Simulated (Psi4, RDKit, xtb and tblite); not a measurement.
Torsional profile of SMILES [SiH3]O[SiH2]c1sccc1 (C4H8OSSi2). Scanned: dihedral O2–Si3–C4–S8; all other coordinates were relaxed at GFN2-xTB. Points at φ and −φ are mirror images. Heavy atoms are numbered in the order of the SMILES [SiH3]O[SiH2]c1cccs1, hydrogens after them in the order of the atoms that carry them; the mirror image has the same energies with the sign of each dihedral reversed.

Methods: GFN2-xTB (xtb and tblite); PBE/def2-SVP // GFN2-xTB (Psi4); UFF // GFN2-xTB (RDKit).

Energies in kcal/mol, each method relative to its own lowest point.

```
φ / °  GFN2-xTB  PBE/def2-SVP  UFF
-----  --------  ------------  ---
-165        0.1           1.2  5.5
-150        0.4           1.0  2.8
-135        0.8           0.8  0.0
-120        1.2           0.5  2.0
-105        1.3           0.2  4.1
-90         1.3           0.0  5.5
-75         1.2           0.0  3.2
-60         1.0           0.2  1.9
-45         0.8           0.4  2.8
-30         0.8           0.8  4.3
-15         0.8           1.2  5.6
0           0.8           1.3  6.3
15          0.8           1.2  5.6
30          0.8           0.8  4.3
45          0.8           0.4  2.8
60          1.0           0.2  1.9
75          1.2           0.0  3.2
90          1.3           0.0  5.5
105         1.3           0.2  4.1
120         1.2           0.5  2.0
135         0.8           0.8  0.0
150         0.4           1.0  2.8
165         0.1           1.2  5.5
180         0.0           1.2  6.4
```
